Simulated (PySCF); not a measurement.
# Heavy-atom effects in `[F][In]([F])[F]`, F$_{3}$In

Geometry (Å), atoms numbered from 1 in this order:
```xyz
4

In    0.0245   -0.0231   -0.0085
F     1.9574    0.0267    0.0671
F    -0.9755    1.5814   -0.4216
F    -0.9232   -1.6755    0.3324
```

[PySCF integrals, density fitting: GIAO shieldings; PBE0/pcJ-1 (dyall-v2z on In), gas phase, finite nuclei, structure from PBE0-D3(BJ)/def2-SVP]

Equivalent atoms are averaged.

Isotropic shieldings, without relativity:
```json
{"atoms": "In1", "σ (ppm)": "3504"}
{"atoms": "F2/F3/F4", "σ (ppm)": "387.5"}
```

Task: Give the shieldings of the two-component calculation and the changes.

Result: 
```json
{"atoms": "In1", "place against the nearest atom past Zn": "itself", "scalar change": "+30", "spin change": "+865", "σ, full (ppm)": "4399"}
{"atoms": "F2/F3/F4", "place against the nearest atom past Zn": "bonded", "scalar change": "-28.2", "spin change": "+7.1", "σ, full (ppm)": "366.4"}
```

Scalar change: spin-free X2C less non-relativistic. Spin change: spin–orbit X2C less spin-free X2C; at a heavy nucleus it also holds the spin-dependent field terms, which shield all compounds of the element alike (a few ppm at F already).

Task: How much does spin–orbit coupling lower the total energy, and what happens to the HOMO–LUMO gap?

Result: With screened-nuclear spin–orbit coupling the energy falls by 19.9 eV, nearly all of it in the cores of the heavy atoms; the gap goes from 7.59 to 7.58 eV.

Time and hardware: 3 timed runs behind this (PBE0/pcJ-1 In:dyall-v2z NMR shielding; inputs of 4 atoms) took 21 to 86 s of wall time each, on one thread of Arm Neoverse V1. The hosts were shared with other jobs, which can slow a run.
